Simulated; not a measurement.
The numbers below are computed, except where a source is named.
Species: Ho36+. Configuration: [Ar] 3d10 4p3 (not the ground configuration).

Level of theory: scalar-relativistic Kohn-Sham, PBE, spin-polarised, spherical densities, finite nucleus; open shells are filled with parallel spins first (spin-orbit coupling, left out, can overturn this in heavy ions); Fermi nuclear charge, rms radius 5.2022 fm (a radial shooting solver on a logarithmic mesh with Libxc functionals).

Energy parts (hartree):
part                       energy
total                 -11844.0441
kinetic                12860.9296
electron-nucleus      -27111.6638
Hartree                 2620.7568
exchange-correlation    -214.0668

Orbitals (lengths in bohr, moments of r in powers of bohr; <r^-3> diverges for s and p1/2; r(90%) holds 90 % of the orbital's charge):
[
 {"orbital": "1s up", "occ.": "1", "eigenvalue (hartree)": "-2095.572", "<r>": "0.02074", "<r^-3>": "-", "r(90%)": "0.0376", "<1/r>": "76.04"},
 {"orbital": "1s down", "occ.": "1", "eigenvalue (hartree)": "-2095.479", "<r>": "0.02074", "<r^-3>": "-", "r(90%)": "0.0376", "<1/r>": "76.04"},
 {"orbital": "2s up", "occ.": "1", "eigenvalue (hartree)": "-396.6377", "<r>": "0.08796", "<r^-3>": "-", "r(90%)": "0.136", "<1/r>": "17.72"},
 {"orbital": "2s down", "occ.": "1", "eigenvalue (hartree)": "-396.5873", "<r>": "0.08796", "<r^-3>": "-", "r(90%)": "0.136", "<1/r>": "17.71"},
 {"orbital": "2p up", "occ.": "3", "eigenvalue (hartree)": "-357.9177", "<r>": "0.07791", "<r^-3>": "13590", "r(90%)": "0.127", "<1/r>": "16.41"},
 {"orbital": "2p down", "occ.": "3", "eigenvalue (hartree)": "-357.8370", "<r>": "0.07792", "<r^-3>": "13590", "r(90%)": "0.127", "<1/r>": "16.41"},
 {"orbital": "3s up", "occ.": "1", "eigenvalue (hartree)": "-129.1225", "<r>": "0.2264", "<r^-3>": "-", "r(90%)": "0.331", "<1/r>": "6.629"},
 {"orbital": "3s down", "occ.": "1", "eigenvalue (hartree)": "-129.0173", "<r>": "0.2263", "<r^-3>": "-", "r(90%)": "0.331", "<1/r>": "6.631"},
 {"orbital": "3p up", "occ.": "3", "eigenvalue (hartree)": "-117.2532", "<r>": "0.2245", "<r^-3>": "3021", "r(90%)": "0.335", "<1/r>": "6.217"},
 {"orbital": "3p down", "occ.": "3", "eigenvalue (hartree)": "-117.1355", "<r>": "0.2243", "<r^-3>": "3023", "r(90%)": "0.334", "<1/r>": "6.220"},
 {"orbital": "3d up", "occ.": "5", "eigenvalue (hartree)": "-102.5915", "<r>": "0.2026", "<r^-3>": "405.8", "r(90%)": "0.313", "<1/r>": "5.901"},
 {"orbital": "3d down", "occ.": "5", "eigenvalue (hartree)": "-102.4853", "<r>": "0.2024", "<r^-3>": "406.4", "r(90%)": "0.313", "<1/r>": "5.905"},
 {"orbital": "4s up", "occ.": "0", "eigenvalue (hartree)": "-61.20108", "<r>": "0.4565", "<r^-3>": "-", "r(90%)": "0.644", "<1/r>": "3.208"},
 {"orbital": "4s down", "occ.": "0", "eigenvalue (hartree)": "-60.63306", "<r>": "0.4557", "<r^-3>": "-", "r(90%)": "0.643", "<1/r>": "3.217"},
 {"orbital": "4p up", "occ.": "3", "eigenvalue (hartree)": "-56.71710", "<r>": "0.4666", "<r^-3>": "974.8", "r(90%)": "0.664", "<1/r>": "3.036"},
 {"orbital": "4p down", "occ.": "0", "eigenvalue (hartree)": "-56.14412", "<r>": "0.4658", "<r^-3>": "980.7", "r(90%)": "0.663", "<1/r>": "3.044"},
 {"orbital": "4d up", "occ.": "0", "eigenvalue (hartree)": "-51.05486", "<r>": "0.4639", "<r^-3>": "127.8", "r(90%)": "0.673", "<1/r>": "2.862"},
 {"orbital": "4d down", "occ.": "0", "eigenvalue (hartree)": "-50.50412", "<r>": "0.4626", "<r^-3>": "129.0", "r(90%)": "0.672", "<1/r>": "2.872"}
]

The highest occupied level is 4p up at -1543.4 eV. The configuration is held as typed, so some empty levels lie below it. Summed over all electrons, <r^2> = 1.747 bohr^2, which gives a Langevin (diamagnetic) susceptibility term of -1.38 x 10^-6 cm^3/mol. The density falls to 0.001 e/bohr^3 at r = 1.10 bohr.

Timing: the calculation behind this took 0.11 s of wall time on one thread (processor not recorded).
